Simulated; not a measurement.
Coupled-cluster diagnostics for the cluster Te2Pd⁻.

Geometry of the doublet (PBE-D4/def2-TZVPD):

```xyz
3

Pd    1.362    0.022    0.385
Te   -0.978   -0.898    0.906
Te   -0.385    0.876   -1.291
```

In the def2 sets Pd, Te take a core potential; there is no spin–orbit coupling. Correlated methods freeze 8 core orbitals; core or outer-core shells of Pd, Te are correlated, in sets that lack core-valence functions. In CCSD on the charge -1 doublet the largest single amplitude is 0.18, so its Hartree–Fock determinant may place the open shell otherwise than the density functionals do. No other spin state of charge -1 was run. Another isomer (doublet) lies 0.10 eV lower at PBE-D4/def2-TZVPD; other spin states weren't run for this one.

Problem. Estimate the CCSD(T) correlation energy, the shares of MP2 and (T), T1 and the reference's ⟨S²⟩ for: charge -1, doublet, own geometry in def2-SVPD; and the rough time on 4 threads of AMD EPYC 7B13 on a shared host.

Solution. 
```
                           state      basis  correlation (eV)  MP2 share (%)  (T) share (%)     T1  ⟨S²⟩ (pure)  wall time                        remarks
charge -1, doublet, own geometry  def2-SVPD           -17.521           95.1            4.5  0.035  0.85 (0.75)       23 s  spin-contaminated (⟨S²⟩ 0.85)
```
Customary marks for T1 are 0.02 (closed shells), 0.045 (open shells) and about 0.05 (3d metals). T1 exceeds 0.02 in 1 of 1 rows and 0.045 in 0; the higher it lies, the less the single-reference result can be trusted.
